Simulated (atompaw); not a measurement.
**hydrogen (H) PAW (atompaw): all-electron and pseudo phase curves**

```
Element                 : hydrogen
Generator               : atompaw 4.2.0.5
Type                    : PAW
Functional              : PBE
Relativity              : scalar-relativistic
Frozen core             : none
Valence charge          : 1
Reference configuration : 1s1
Partial waves           : 1s (bound): rc 1.45 bohr; 1s channel at -0.15 Ry: rc 1.45 bohr; 2p channel at 0.1 Ry: rc 1.40 bohr
Local potential         : ultrasoft scheme with l = 2 at 1 Ry, radius 1.25 bohr
Core correction         : none
Augmentation charge     : besselshape compensation charge, radius 1.05 bohr; PAW radius 1.45 bohr; waves and projectors: custom polynom vanderbiltortho
```

The phase is arctan(r·u′/u) with u = r·R(r), unwrapped; energies in Ry, scanned from -2 to 5 Ry. A pole is an energy at which the radial function vanishes at the test radius. The pseudo phase is shifted by a multiple of π to meet the all-electron one at the reference energy, and phase errors are pseudo minus all-electron; the curves can meet again beyond the range given. Levels narrower than the energy grid can be missing from the lists of poles.

```json
{"channel": "s", "radius (bohr)": "1.45", "reference energy (Ry)": "-0.48", "poles, all-electron": "1.64", "poles, pseudo": "1.64", "unbroken range about the reference energy with phases within 0.05 rad": "the whole range", "phase error 1 Ry above the reference energy (rad)": "+0.000"}
{"channel": "p", "radius (bohr)": "1.45", "reference energy (Ry)": "0.10", "poles, all-electron": "none", "poles, pseudo": "none", "unbroken range about the reference energy with phases within 0.05 rad": "the whole range", "phase error 1 Ry above the reference energy (rad)": "+0.000"}
```

Phases in the s channel:

```
E (Ry)  all-electron  pseudo
 -2.00         0.909   0.909
 -1.76         0.832   0.832
 -1.52         0.728   0.728
 -1.28         0.585   0.585
 -1.04         0.384   0.384
 -0.80         0.107   0.107
 -0.56        -0.234  -0.234
 -0.32        -0.578  -0.578
 -0.08        -0.859  -0.859
  0.16        -1.066  -1.066
  0.40        -1.214  -1.214
  0.64        -1.322  -1.322
  0.88        -1.403  -1.403
  1.12        -1.468  -1.468
  1.36        -1.520  -1.520
  1.60        -1.564  -1.564
  1.84        -1.602  -1.602
  2.08        -1.635  -1.635
  2.32        -1.666  -1.666
  2.56        -1.695  -1.695
  2.80        -1.723  -1.723
  3.04        -1.750  -1.750
  3.28        -1.776  -1.776
  3.52        -1.804  -1.804
  3.76        -1.832  -1.832
  4.00        -1.862  -1.862
  4.24        -1.895  -1.894
  4.48        -1.930  -1.930
  4.72        -1.970  -1.969
  4.96        -2.015  -2.014
```

Cost: the atompaw run behind this took 0.29 s on one thread (processor not recorded).
